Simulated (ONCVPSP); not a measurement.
**Ga (Z = 31): ONCV pseudisation with PBEsol, scalar-relativistic reference atom.**

ONCVPSP 4.0.1 input, shortened (lines: element, Z, core and valence counts, functional; n l f; lmax; l rc ep ncon nbas qcut; lloc lpopt rc5 dvloc0; l nproj debl; icmod fcfact rcfact), PBEsol, scalar-relativistic:

```
  Ga 31.00    6    1  -116133      upf
    1    0    2.00
    2    0    2.00
    2    1    6.00
    3    0    2.00
    3    1    6.00
    3    2   10.00
    4    0    1.00
    1
    0    1.35    0.00    3    7    6.20
    1    1.20    0.40    4    9    6.30
    4    5    0.95    4.00
    0    2    0.60
    1    2    2.50
    1    0.70    0.00
```

All-electron outer shells of the reference configuration (PBEsol, scalar-relativistic, ld1.x):

```json
{"shell": "3d", "level (eV)": "-39.39", "outermost node (bohr)": "–", "outermost maximum (bohr)": "0.53"}
{"shell": "4s", "level (eV)": "-26.03", "outermost node (bohr)": "0.80", "outermost maximum (bohr)": "1.78"}
```

**Question.** Does the generator finish with these settings?

**Answer.** No. ONCVPSP 4.0.1 stopped with "optimize: ERROR ps0norm > uunorm, code will stop": the continuity conditions at rc already need more norm inside rc than the all-electron wave has, so norm conservation cannot be met. It happened in the p channel.

The ONCVPSP run behind this lasted 1.1 s of wall time on one thread (processor not recorded).
